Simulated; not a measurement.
Values are calculated unless marked as measured or tabulated.
Db3+, 102 electrons, occupied as [Rn] 5f14 6d2. Level of theory: scalar-relativistic Kohn-Sham, OLYP, spin-polarised, spherical densities, point nucleus; open shells are filled with parallel spins first (spin-orbit coupling, left out, can overturn this in heavy ions) (a radial shooting solver on a logarithmic mesh with Libxc functionals).

Unscreened Slater integrals over Kohn-Sham orbitals (eV). They are taken over the spin-up orbitals.

integral,value
"F0(6d,6d)",12.032
"F2(6d,6d)",6.4632
"F4(6d,6d)",4.3264
"F0(6d,5f)",14.954
"F2(6d,5f)",4.4999
"F4(6d,5f)",2.2730
"G1(6d,5f)",1.9477
"G3(6d,5f)",1.5950
"G5(6d,5f)",1.2410
"F0(6d,6p)",13.901
"F2(6d,6p)",6.7256
"G1(6d,6p)",7.4233
"G3(6d,6p)",4.6700
"F0(6d,6s)",14.590
"G2(6d,6s)",3.3866
"F0(5f,5f)",27.572
"F2(5f,5f)",13.815
"F4(5f,5f)",9.0935
"F6(5f,5f)",6.7085
"F0(5f,6p)",20.325
"F2(5f,6p)",8.4605
"G2(5f,6p)",4.7983
"G4(5f,6p)",3.6552
"F0(5f,6s)",24.017
"G3(5f,6s)",6.9352
"F0(6p,6p)",17.527
"F2(6p,6p)",9.6175
"F0(6p,6s)",19.307
"G1(6p,6s)",11.513
"F0(6s,6s)",22.106

Derived for the open shells (J is the average intra-shell exchange parameter used in DFT+U). 6d: Racah B = F2/49 - 5 F4/441 = 0.08285 eV, C = 35 F4/441 = 0.3434 eV, C/B = 4.14, F4/F2 = 0.669, J = (F2 + F4)/14 = 0.7707 eV.

Timing: the run behind this took 0.52 s of wall time on one thread (processor not recorded).
